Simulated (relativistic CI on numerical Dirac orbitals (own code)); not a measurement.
Radial parameters of Cn LXXVI

These numbers are calculated, not measured: Dirac-Coulomb-Breit CI, orbitals from a KLI potential per configuration, model QED (radiative potential, 1s self-energy scaled to tabulated hydrogen-like ionisation energies up to Z = 110 and extrapolated), unscaled Slater integrals (own radial code, finite nucleus).

Slater integrals F^k, G^k are unscaled and averaged over j, outside the closed core [Ar] 3d10; ζ comes from projecting the Hamiltonian with its Breit term on Σ l·s of the shell.

- 4s2 4p6 4d: ζ(4d) = 527840 cm⁻¹; <r>(4d) = 0.2309, <r^2>(4d) = 0.06119 (bohr units).
- 4s2 4p6 4f: ζ(4f) = 120230 cm⁻¹; <r>(4f) = 0.2098, <r^2>(4f) = 0.04943 (bohr units).
- 4s2 4p5 4d2: ζ(4p) = 4.9727e+06, F^2(4d,4d) = 427530, F^4(4d,4d) = 291230, F^2(4p,4d) = 425650, G^1(4p,4d) = 516840, G^3(4p,4d) = 331510, ζ(4d) = 527070 cm⁻¹; <r>(4p) = 0.2286, <r^2>(4p) = 0.0598, <r>(4d) = 0.2309, <r^2>(4d) = 0.06119 (bohr units).

(1) Give the Racah parameters of the d shell in 4s2 4p5 4d2.

Averages of the first 10 configurations, taken without configuration mixing, which lowers the lowest level and can move excited configurations by several eV; other configurations of the list can lie among them:

| Configuration | Parity | States | Average energy above the lowest level (eV) |
| --- | --- | --- | --- |
| 4s2 4p6 4d | even | 10 | 100.5 |
| 4s2 4p6 4f | odd | 14 | 554.6 |
| 4s2 4p5 4d2 | odd | 270 | 820.6 |
| 4s2 4p5 4d 4f | even | 840 | 1270.5 |
| 4s 4p6 4d2 | even | 90 | 1677.7 |
| 4s 4p6 4d 4f | odd | 280 | 2127.6 |
| 4s2 4p6 5s | even | 2 | 1609.5 |
| 4s2 4p6 5p | odd | 6 | 1998.3 |
| 4p6 4d3 | even | 120 | 3263.9 |
| 4p5 4d4 | odd | 1260 | 3979.3 |

## Answers

(1) B = F²/49 − 5F⁴/441 = 5423 cm⁻¹ and C = 35F⁴/441 = 23113 cm⁻¹.

Timing: the calculation behind this took 2.4 s of wall time on one thread of Arm Neoverse N1. The host was shared with other jobs.
